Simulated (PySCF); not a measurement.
Isomers of C3H7N. Isolated molecules, 0 K electronic values unless said otherwise. One relaxed conformer stands for each flexible species; it need not be the lowest. Strings in code marks are SMILES.

The brightest of the four lowest singlets (TDA) from two functionals at the same geometries (PBE0-D4/def2-TZVP), both in PySCF: PBE-D3(BJ)/def2-TZVP and B3LYP-D3(BJ)/def2-TZVP. B3LYP has the VWN-RPA correlation part, as in Gaussian. Excitations are Tamm–Dancoff values on a coarser integration grid. The basis has no diffuse functions, so Rydberg states are missing or too high.

| species | PBE-D3(BJ)/def2-TZVP (eV) |
|---|---|
| `N(=C)CC` (C–N–C–C torsion 122°) | 7.28 |
| `C=CNC` (C–C–N–C torsion 152°) | 6.08 |
| `C/C=C/N` | 6.65 |
| `C/C=C\N` | 6.77 |

Question: What does B3LYP-D3(BJ)/def2-TZVP give for each?

Answer: 
- `N(=C)CC` (C–N–C–C torsion 122°): 7.90
- `C=CNC` (C–C–N–C torsion 152°): 6.33
- `C/C=C/N`: 6.80
- `C/C=C\N`: 6.95
Over these rows, drawn at random from the members with no instability flagged (it was tested for open shells, ions and some series alone), PBE minus B3LYP-D3(BJ): mean -0.30 eV, from -0.62 eV to -0.15 eV.
